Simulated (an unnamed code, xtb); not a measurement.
# A geometry optimisation of C2H5AlZn with r2SCAN-D4/def2-SVP

The starting geometry of this gas-phase singlet was built from a drawn formula by distance geometry and a force field; its bonds are those of `[CH3][Al]1[CH2][Zn]1`.

| atom | x (Å) | y (Å) | z (Å) |
| --- | --- | --- | --- |
| C | 1.3487 | 1.7546 | 2.3201 |
| C | 1.9862 | 1.0387 | -1.3998 |
| Al | 2.1870 | 1.3735 | 0.5627 |
| Zn | 3.6843 | 0.8939 | -1.1280 |
| H | 2.1484 | 1.8186 | 3.1341 |
| H | 0.6500 | 0.9819 | 2.5788 |
| H | 0.8336 | 2.7821 | 2.2889 |
| H | 1.3490 | 0.1632 | -1.5989 |
| H | 1.5781 | 1.9210 | -1.8685 |

Q: Predict what becomes of its bonds when it is optimised with r2SCAN-D4/def2-SVP.

A: It keeps its bonds, and is `[CH3][Al]1[CH2][Zn]1`. Distances that change by over a tenth: C2–Zn4 (1.73 → 2.14 Å).

The energy falls by 1.12 eV over 24 steps:

```
step  E − E(last) (eV)
   1             1.121
   4             0.270
   6             0.179
   9             0.024
  11             0.008
  14             0.006
  16             0.004
  19             0.002
  21             0.000
  24             0.000
```

Final geometry (Å):

```xyz
9

C     1.3704    1.7790    2.2365
C     1.8162    0.8777   -1.1848
Al    1.9197    2.0015    0.3699
Zn    3.8743    1.3967   -0.9050
H     2.1069    1.1610    2.7801
H     0.3950    1.2633    2.2905
H     1.2796    2.7319    2.7820
H     1.0392    0.1024   -1.3315
H     1.9641    1.4141   -2.1484
```

From the same start GFN2-xTB ends elsewhere, differing in C2–Zn4 (2.62 against 2.14 Å here).

The end wasn't checked by frequencies. Run with the unnamed code, 2.1 min on 1 thread of Arm Neoverse V1, with other jobs on the host.
